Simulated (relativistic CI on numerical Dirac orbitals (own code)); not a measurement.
Electric-dipole lines of Bh³⁷⁺

Computed by Dirac-Coulomb-Breit CI, orbitals from a KLI potential per configuration, model QED (radiative potential, 1s self-energy scaled to tabulated hydrogen-like ionisation energies), unscaled Slater integrals (own radial code, finite nucleus).

CI space (outside the closed core [Kr] 4d10 4f14): 5s²5p⁶5d², 5s²5p⁶5d5f, 5s²5p⁵5d³, 5s²5p⁶5d5g, 5s²5p⁶5d6s, 5s²5p⁵5d²5f, 5s5p⁶5d³, 5s²5p⁶5f6s, 5s²5p⁶5d6p, 5s²5p⁵5d²5g, 5s5p⁶5d²5f, 5s²5p⁶5f², 5s²5p⁵5f³, 5s²5p⁶6s², 5s²5p⁵5f6s². Double excitations out of closed p, d and f shells are left out; levels of such configurations are missing from the list, as are those of other unlisted configurations, and high levels can miss mixing partners. These lack a partner that the ground configuration has and come out too high: 5s²5p⁵5d²5g, 5s5p⁶5d²5f.

```
λ vac (Å)                Lower                  Upper   A (s⁻¹)  E lower (eV)  E upper (eV)
   34.622    5s²5p⁶5d² ³F2 [1]   5s²5p⁵5d³ ³D°1 [109]  7.87e+12         0.000       358.104
   35.070    5s²5p⁶5d² ¹G4 [6]   5s²5p⁵5d³ ¹F°3 [161]  5.48e+12        34.066       387.598
   35.109    5s²5p⁶5d² ¹G4 [6]   5s²5p⁵5d³ ¹G°4 [159]  7.52e+12        34.066       387.210
   35.121    5s²5p⁶5d² ³P1 [5]   5s²5p⁵5d³ ³D°2 [158]  5.27e+12        33.891       386.914
   35.275    5s²5p⁶5d² ³F3 [3]   5s²5p⁵5d³ ³D°2 [145]  5.15e+12        29.734       381.213
   35.990    5s²5p⁶5d² ³F2 [1]   5s²5p⁵5d³ ³F°2 [108]  5.79e+12         0.000       344.501
   51.145    5s²5p⁶5d² ³F2 [1]   5s²5p⁶5d5f ¹F°3 [76]  1.85e+12         0.000       242.419
   51.839    5s²5p⁶5d² ³F2 [1]   5s²5p⁶5d5f ³G°3 [74]  2.97e+12         0.000       239.172
   52.809    5s²5p⁶5d² ³F3 [3]   5s²5p⁶5d5f ³G°4 [90]  2.66e+12        29.734       264.513
   52.953    5s²5p⁶5d² ³F3 [3]    5s²5p⁵5d³ ³D°3 [89]  1.19e+12        29.734       263.876
   53.175    5s²5p⁶5d² ¹G4 [6]   5s²5p⁶5d5f ³G°5 [93]  3.28e+12        34.066       267.229
   53.200    5s²5p⁶5d² ³P2 [4]   5s²5p⁶5d5f ³D°2 [92]  2.09e+12        32.791       265.845
   53.490  5s²5p⁵5d³ ³F°3 [13]  5s²5p⁵5d²5f ³H4 [155]  1.91e+12       154.057       385.849
   53.653    5s²5p⁶5d² ³P2 [4]    5s²5p⁵5d³ ³D°3 [89]  1.71e+12        32.791       263.876
   54.751    5s²5p⁶5d² ³F2 [1]   5s²5p⁶5d5f ³F°2 [61]  1.87e+12         0.000       226.451
   57.997    5s²5p⁶5d² ³F4 [7]   5s²5p⁶5d5f ¹H°5 [99]  2.17e+12        61.978       275.755
   58.570    5s²5p⁶5d² ¹D2 [8]  5s²5p⁶5d5f ¹F°3 [100]  2.39e+12        64.428       276.113
   59.136    5s²5p⁶5d² ³F4 [7]   5s²5p⁶5d5f ³F°4 [96]  2.39e+12        61.978       271.639
   60.122    5s²5p⁶5d² ³F4 [7]    5s²5p⁵5d³ ³D°3 [95]  1.57e+12        61.978       268.199
   60.753    5s²5p⁶5d² ¹G4 [6]   5s²5p⁶5d5f ³G°4 [73]  1.16e+12        34.066       238.146
```

Terms are leading LS components. Brackets give the number of a level in order of energy, since labels repeat. The list gives strong lines, with weight on those to low levels, without lines whose two gauges differ by over a factor of 2.5, among the lowest 200 of 1637 levels, so that lines to higher ones, which can be the strongest, are missing. Levels whose partners in the same complex of configurations lie outside the list can be far off, and so can their lines. Rates are taken at the computed energies, electric ones in the length gauge.

At this charge energies of transitions that change n are usually good to better than 1 %, and those within a shell (Δn = 0) to a few per cent. Terms inside the open d or f shell come out 10 to 20 % too wide with unscaled integrals.

LS names give the leading component of a level, which can be under half, so a name can repeat, a term be missing and a line seem to break the LS rules.

Time and hardware: the run behind this took 3 s on one thread of Arm Neoverse N1. The host was shared with other jobs.
